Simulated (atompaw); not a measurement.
# Po (Z = 84): one change to a PAW (atompaw) potential, before and after

atompaw 4.2.0.5 input, output lines left out:

```
Po 84
GGA-PBE scalarrelativistic loggrid 2001 logderivrange -3 5 201
6 6 5 4 0 0
6 0 1.75
6 1 4.25
0 0 0
c
c
c
c
c
v
c
c
c
c
v
c
c
c
c
1
2.80 2.15 2.05 1.40
y
-0.15
n
y
0.05
n
custom polynom2 7 10 vanderbiltortho besselshape
bessel
1.65
1.65
2.80
2.80
```

All-electron outer shells of the reference configuration (PBE, scalar-relativistic, ld1.x):

| shell | level (eV) | outermost node (bohr) | outermost maximum (bohr) |
| --- | --- | --- | --- |
| 5p | -106.62 | 0.47 | 0.83 |
| 5d | -33.63 | 0.50 | 0.99 |
| 6s | -17.16 | 0.96 | 1.79 |
| 6p | -5.79 | 1.11 | 2.30 |

Change: wave 6s channel at -0.15 Ry: rc 1.65 bohr becomes 6s channel at -1.11 Ry: rc 1.65 bohr.

Cutoffs: the cutoffs (Ry, on a coarse ladder) from which the occupation-weighted sum of valence levels, in a spherical-Bessel basis at the reference potential, stays within 10 and 1 mRy of its value at 400 Ry; they do not see the model core or the augmentation charge, which bear on the density cutoff.

Q: What does the change do?

A: The potential gets neither clearly harder nor softer (18 Ry and 30 Ry → 18 Ry and 30 Ry); a bound ghost appears in s, which as a rule spoils a file; the range in which the s phases agree narrows (upper end 0.9 → -0.4).

| quantity | base | changed |
| --- | --- | --- |
| cutoff, loose | 18 Ry | 18 Ry |
| cutoff, tight | 30 Ry | 30 Ry |
| loose cutoff by channel (10 mRy a level) | s 18 Ry, p 8 Ry | s 15 Ry, p 8 Ry |
| bound ghosts | none | s |
| s: phases at 2.80 bohr within 0.05 rad from the reference energy up to (Ry; the scan ends near 5) | 0.9 | -0.4 |
| p: phases at 2.80 bohr within 0.05 rad from the reference energy up to (Ry; the scan ends near 5) | 3.3 | 3.3 |
| lowest overlap eigenvalue by channel | s 0.18, p 0.89 | s 0.20, p 0.89 |

 A true bound ghost makes a file unfit for plane-wave use even where its test errors are small: the radial tests pick states by their node count and pass the ghost by. The cutoffs see the waves, projectors and local potential, not the compensation charge or the core.

The phases are scanned on a grid, which can step over a narrow ghost, so a range of agreement may be shorter than given.

Of two timed runs behind this, the shorter took 8.7 s of wall time and the longer 9.2 s, on one thread (processor not recorded).
